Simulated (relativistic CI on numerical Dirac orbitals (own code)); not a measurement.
# Th35+: q coefficients and field-shift factors

These numbers are calculated, not measured: Dirac-Coulomb-Breit CI, separate exchange-only KLI orbitals for each configuration, derivatives by finite differences, unscaled Slater integrals, QED left out (own radial code, finite nucleus).

CI space (outside the closed core [Ar] 3d10 4p6 4d10): 4s2 4f9, 4s 4f10, 4f11, 4f10 5s. Levels of other configurations are missing.

With x = (α/α₀)² − 1 an excitation energy changes as ω = ω₀ + qx; K = 2q/ω₀ is the relative enhancement. Terms are leading LS components, so labels can repeat. The field-shift factor is F = δν/δ⟨r²⟩ for the transition from the lowest level.

Lowest level 4s2 4f9 6H°_15/2.

```csv
Level,ω₀ (cm⁻¹),q (cm⁻¹),F (GHz/fm²)
4s2 4f9 4F°_9/2,31512.1,-2654,0.365
4s2 4f9 4G°_11/2,37881.0,6649,1.23
4s2 4f9 4D°_3/2,57126.0,-4629,0.695
4s2 4f9 6H°_13/2,66786.3,79200,7.43
4s2 4f9 6H°_15/2,86027.2,57920,6.21
4s2 4f9 2D°_5/2,86450.5,15640,2.85
4s2 4f9 6F°_11/2,86535.3,82130,8.04
4s2 4f9 6F°_7/2,87445.6,38380,4.62
4s2 4f9 6H°_9/2,93910.7,83090,8.23
4s2 4f9 4G°_7/2,95005.1,74900,7.61
4s2 4f9 4K°_17/2,109870.7,63180,7.17
4s2 4f9 4D°_1/2,110673.5,77830,8.14
4s2 4f9 6F°_5/2,112295.2,83610,8.62
```

At this charge energies of transitions that change n are usually good to better than 1 %, and those within a shell (Δn = 0) to a few per cent. Terms inside the open d or f shell come out 10 to 20 % too wide with unscaled integrals.

Q: Which transition from the lowest level has the largest |K|?

A: 4s2 4f9 6H°_13/2 at 66786.3 cm⁻¹, K = 2.37.
